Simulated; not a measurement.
C10H8Br2MnN2⁻, that is Mn(bpy)Br2 with one electron more. Total charge -1; quintet. Geometry PBE-D4/def2-SVP, that of the neutral sextet; atoms count from 1.

```tsv
atom	x (Å)	y (Å)	z (Å)
Mn1	1.897	1.500	0.726
N2	-0.010	0.713	1.386
C3	-0.475	0.873	2.640
C4	-1.590	0.180	3.120
C5	-2.227	-0.738	2.268
C6	-1.728	-0.927	0.976
C7	-0.612	-0.179	0.554
C8	0.000	-0.304	-0.788
C9	-0.629	-0.936	-1.877
C10	0.033	-0.997	-3.107
C11	1.303	-0.407	-3.230
C12	1.858	0.222	-2.111
N13	1.233	0.256	-0.919
H14	0.090	1.572	3.278
H15	-1.944	0.352	4.146
H16	-3.097	-1.315	2.616
H17	-2.187	-1.666	0.305
H18	-1.638	-1.359	-1.768
H19	-0.443	-1.486	-3.970
H20	1.854	-0.424	-4.180
H21	2.830	0.738	-2.161
Br22	3.209	0.819	2.606
Br23	2.271	3.513	-0.510
```

Single mean-field runs in def2-TZVP are fitted with def2-universal-jkfit. The charge -1 quintet is spin-contaminated (final ⟨S²⟩ up to 6.94, 6.00 for a pure state).

(1) Estimate the Mulliken populations from the PBE0/def2-TZVP orbitals of the program.

(2) Where does the spin sit?

(3) And the Mayer bond orders between heavy atoms (over 0.3)?

## Answers

(1) 
```tsv
atom	charge (e)	spin (α − β)	d electrons
Mn1	0.69	4.84	5.34
N2	-0.25	-0.19	–
C3	-0.05	0.06	–
C4	-0.15	-0.16	–
C5	-0.13	-0.09	–
C6	-0.20	0.01	–
C7	0.19	-0.12	–
C8	0.19	-0.12	–
C9	-0.20	0.01	–
C10	-0.13	-0.09	–
C11	-0.15	-0.16	–
C12	-0.05	0.06	–
N13	-0.25	-0.19	–
H14	0.12	0.00	–
H15	0.09	0.01	–
H16	0.09	0.01	–
H17	0.09	0.00	–
H18	0.09	0.00	–
H19	0.09	0.01	–
H20	0.09	0.01	–
H21	0.12	0.00	–
Br22	-0.64	0.05	–
Br23	-0.64	0.05	–
```
Mulliken values depend strongly on the basis.

(2) Summed by element: Mn 4.84, N -0.39, C -0.59, H 0.04, Br 0.10, of 4 unpaired in all. Largest on single atoms: Mn1 4.84, N2 -0.19, N13 -0.19.

(3) Mn1–N2 0.43 (2.17 Å); Mn1–N13 0.43 (2.17 Å); Mn1–Br22 0.67 (2.39 Å); Mn1–Br23 0.67 (2.39 Å); N2–C3 1.44 (1.35 Å); N2–C7 1.10 (1.36 Å); C3–C4 1.50 (1.40 Å); C4–C5 1.29 (1.40 Å); C5–C6 1.56 (1.40 Å); C6–C7 1.33 (1.41 Å); C7–C8 1.16 (1.48 Å); C8–C9 1.33 (1.41 Å); C8–N13 1.10 (1.36 Å); C9–C10 1.56 (1.40 Å); C10–C11 1.29 (1.40 Å); C11–C12 1.50 (1.40 Å); C12–N13 1.44 (1.35 Å).
